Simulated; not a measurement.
Sc2+, configuration [Ar] 3d0.75 4s0.25 (fractional occupations, a model configuration).

All-electron calculation, scalar-relativistic Kohn-Sham, exchange-only LDA, spin-polarised, spherical densities, finite nucleus; open shells are filled with parallel spins first; Fermi nuclear charge, rms radius 3.5459 fm. Program: a radial shooting solver on a logarithmic mesh with Libxc functionals.

Energy parts (hartree):
part                   energy
total              -759.96773
kinetic             766.44059
electron-nucleus  -1798.29659
Hartree             306.95741
exchange            -35.06913

Orbitals (lengths in bohr, moments of r in powers of bohr; <r^-3> diverges for s and p1/2; r(max) is where P^2 peaks):
orbital  occ.  eigenvalue (hartree)   <1/r>   r(max)      <r>  <r^-3>
1s up       1             -161.6886   20.72  0.04791  0.07320       -
1s down     1             -161.6884   20.72  0.04791  0.07320       -
2s up       1             -17.94448   4.282   0.2844   0.3447       -
2s down     1             -17.93574   4.283   0.2843   0.3446       -
2p up       3             -14.82104   4.193   0.2323   0.3084   222.9
2p down     3             -14.81418   4.195   0.2323   0.3082   223.0
3s up       1              -2.58555   1.310   0.9258    1.074       -
3s down     1              -2.55560   1.311   0.9255    1.073       -
3p up       3              -1.80589   1.181   0.9653    1.162   25.29
3p down     3              -1.77486   1.184   0.9646    1.159   25.39
3d up    0.75              -0.67305  0.8444    1.068    1.566   1.651
3d down     0              -0.63526  0.8577    1.061    1.533   1.704
4s up    0.25              -0.59580  0.4318    2.727    3.058       -
4s down     0              -0.53702  0.4327    2.701    3.069       -
4p up       0              -0.44255  0.3674    3.190    3.581   2.934
4p down     0              -0.38564  0.3590    3.198    3.682   2.801
5s up       0              -0.24261  0.2079    6.221    6.465       -
5s down     0              -0.22103  0.1912    6.583    6.924       -

The highest occupied level is 4s up at -16.212 eV. The configuration is held as typed, so some empty levels lie below it. The electron density at the nucleus is 7244 e/bohr^3 (large components only). The spin density at the nucleus is 0.985 e/bohr^3 (1s 0.012, 2s -0.207, 3s -0.058, 4s 1.239). Summed over all electrons, <r^2> = 18.15 bohr^2, which gives a Langevin (diamagnetic) susceptibility term of -14.4 x 10^-6 cm^3/mol. The density falls to 0.001 e/bohr^3 at r = 3.38 bohr. Spin moment in Bohr magnetons: 1.

Time and hardware: the calculation behind this took 0.14 s of wall time on one thread (processor not recorded).
